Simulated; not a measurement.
Db2.5+, configuration [Rn] 5f14 6d1.5 7s1 (fractional occupations, a model configuration).

Method: scalar-relativistic Kohn-Sham, LDA (Slater exchange, Perdew-Wang correlation), spin-unpolarised, spherical densities, finite nucleus; Fermi nuclear charge, rms radius 5.96 fm (estimated from 0.836 A^(1/3) + 0.57 fm); computed with a radial shooting solver on a logarithmic mesh with Libxc functionals.

Energy parts (Ry):
| part | energy |
|---|---|
| total | -78856.5780 |
| kinetic | 99209.4540 |
| electron-nucleus | -205419.7320 |
| Hartree | 28522.0474 |
| exchange-correlation | -1168.3474 |

Orbitals (lengths in bohr, moments of r in powers of bohr; <r^-3> diverges for s and p1/2):
orbital,occ.,eigenvalue (Ry),<r^-3>
1s,2,-11872.72,-
2s,2,-2344.657,-
2p,6,-1839.040,85290
3s,2,-617.5194,-
3p,6,-481.1377,21820
3d,10,-386.3906,2102
4s,2,-170.5038,-
4p,6,-126.2211,6143
4d,10,-90.13684,552.4
4f,14,-54.82167,128.8
5s,2,-42.21432,-
5p,6,-27.73057,1666
5d,10,-15.03559,127.9
5f,14,-3.45245,18.13
6s,2,-7.89894,-
6p,6,-4.42422,272.7
6d,1.5,-1.75920,10.58
7s,1,-1.86252,-

The highest occupied level is 6d at -23.935 eV. Summed over all electrons, <r^2> = 56.04 bohr^2, which gives a Langevin (diamagnetic) susceptibility term of -44.4 x 10^-6 cm^3/mol.

Cost: the run behind this took 0.2 s on one thread (processor not recorded).
